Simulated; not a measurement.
Consider the formal exchange of groups at a B–Al bond: `C[BH][AlH][OH]` + `C=C[SiH3]` → `CB/C=C/[SiH3]` + `[OH][AlH2]`.

Computed with an electronic-structure code on PBE0-D4/def2-TZVP structures; ΔE is electronic, products minus reactants. CCSD(T)/CBS is the MP2 limit (def2-TZVPP, def2-QZVPP) plus CCSD(T) − MP2 in def2-TZVPP, frozen cores. This one scheme is used for every species. Functionals use def2-TZVPP. B3LYP here is the variant with VWN-RPA as its local correlation; programs differ in this. One conformer a species, not always the lowest.

(1) Is it downhill or uphill in electronic energy at CCSD(T)/CBS, and by how much? (An estimate is asked.)

(2) What do these levels give: PBE0-D4, B3LYP-D4, B2PLYP, PBE, r2SCAN, HF/def2-TZVPP, MP2/def2-TZVPP, CCSD/def2-TZVPP, CCSD(T)/def2-TZVPP, HF/def2-QZVPP, SCS-MP2/def2-QZVPP, HF/CBS(def2)? (Estimate.)

Largest T1 diagnostic among the species: 0.012.

Results:

(1) The program gave: Downhill: ΔE = -0.57 eV.

(2) The program gave: PBE0-D4 -0.54, B3LYP-D4 -0.60, B2PLYP -0.59, PBE -0.51, r2SCAN -0.58, HF/def2-TZVPP -0.58, MP2/def2-TZVPP -0.65, CCSD/def2-TZVPP -0.56, CCSD(T)/def2-TZVPP -0.57, HF/def2-QZVPP -0.58, SCS-MP2/def2-QZVPP -0.62, HF/CBS(def2) -0.58 eV.

The D4 term adds −0.04 eV with B3LYP and −0.02 eV with PBE0; it sums over pairs of atoms, weighted by their polarisabilities, and B3LYP, whose exchange is more repulsive, gets the larger term.

Wall-clock times of runs on species here (5 to 14 atoms): PBE0-D4/def2-TZVPP single point (4 runs), 0.7 to 6 s each on 2 to 4 threads; PBE0-D4/def2-TZVP vibrational analysis (3 runs), 22 s to 1.8 min each on 2 threads. They ran on Arm Neoverse V1 or Arm Neoverse V2 (where recorded). Some hosts were shared with other jobs. The program was a development build.
